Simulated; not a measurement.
Computed with an electronic-structure code on PBE0-D4/def2-TZVP structures; ΔE is electronic, products minus reactants. CCSD(T)/CBS is the MP2 limit (def2-TZVPP, def2-QZVPP) plus CCSD(T) − MP2 in def2-TZVPP, frozen cores. DFT in def2-TZVPP. Elements past krypton have def2 core potentials. For In, Se outer-core shells are correlated without core-valence functions, which leaves a few kJ/mol of doubt a bond. Scalar relativity is left out up to krypton. One conformer a species, not always the lowest.

`[SiH3][InH][SeH]` + `CBCl` → `CB(Cl)[SeH]` + `[SiH3][InH2]`  (formal exchange of groups at the Se–In bond)

`[SiH3][InH][SeH]`:

```xyz
8

Si    0.937    0.255   -1.386
In   -0.879   -0.111    0.385
Se   -0.014   -0.379    2.731
H     2.289    0.282   -0.767
H     0.715    1.545   -2.095
H     0.900   -0.837   -2.396
H    -2.589   -0.205    0.230
H    -1.359   -0.550    3.297
```

`CBCl`:

Z-matrix (Å, degrees):
```
C
B 1 1.548
H 1 1.097 2 109.5
H 1 1.090 2 114.9 3 123.3
H 1 1.097 2 108.9 3 -114.1
Cl 2 1.750 1 121.7 3 -125.1
H 2 1.194 1 122.7 3 55.2
```

`CB(Cl)[SeH]`:

Z-matrix (Å, degrees):
```
C
B 1 1.556
H 1 1.095 2 109.5
H 1 1.095 2 109.6 3 115.8
H 1 1.090 2 114.3 3 -122.0
Cl 2 1.762 1 119.5 3 -58.9
Se 2 1.930 1 125.5 3 121.0
H 7 1.469 2 95.5 1 0.1
```

`[SiH3][InH2]`:

```xyz
7

Si    0.956   -0.492    0.337
In   -1.246    0.609   -0.417
H     0.753   -1.781    1.052
H     1.710    0.419    1.244
H     1.825   -0.760   -0.844
H    -2.782   -0.143   -0.164
H    -1.215    2.147   -1.208
```

Task: Is it downhill or uphill in electronic energy at CCSD(T)/CBS, and by how much? (An estimate is asked.)

Result: Computed: Uphill: ΔE = +59.2 kJ/mol.

Task: What do these levels give: PBE0-D4, BLYP, CAM-B3LYP, CCSD/def2-TZVPP, HF/CBS(def2), MP2/CBS(def2)? (An estimate is asked.)

Result: The calculation gave: PBE0-D4 53.1, BLYP 63.2, CAM-B3LYP 58.7, CCSD/def2-TZVPP 55.4, HF/CBS(def2) 74.0, MP2/CBS(def2) 60.9 kJ/mol.

Largest T1 diagnostic among the species: 0.014.

At CCSD(T), def2-SVP lies −7.3 kJ/mol from the extrapolated value and def2-TZVPP −6.2 kJ/mol. The D4 term adds −5.0 kJ/mol with B3LYP and −2.4 kJ/mol with PBE0; it sums over pairs of atoms, weighted by their polarisabilities, and B3LYP, whose exchange is more repulsive, gets the larger term. In def2-TZVPP, CCSD(T) changes the Hartree–Fock value by −20.4 kJ/mol (the triples alone add −2.4 kJ/mol) and MP2 changes it by −18.6 kJ/mol.

B3LYP here is the variant with VWN-RPA as its local correlation; programs differ in this.

Wall-clock times of runs on species here (7 to 8 atoms): PBE0-D4/def2-TZVPP single point (4 runs), 1.1 to 2.5 s each; CCSD(T)/def2-SVP single point (4 runs), 1.1 to 3.7 s each; MP2/def2-QZVPP single point (4 runs), 6.5 to 16 s each; PBE0-D4/def2-TZVP relaxation (4 runs), 9 to 54 s each; CCSD(T)/def2-TZVPP single point (4 runs), 13 to 83 s each; PBE0-D4/def2-TZVP vibrational analysis (4 runs), 37 to 99 s each. They ran on 2 to 4 threads of Arm Neoverse V1 or Intel Xeon Platinum 8488C (where recorded). Some hosts were shared with other jobs. The program was a development build.
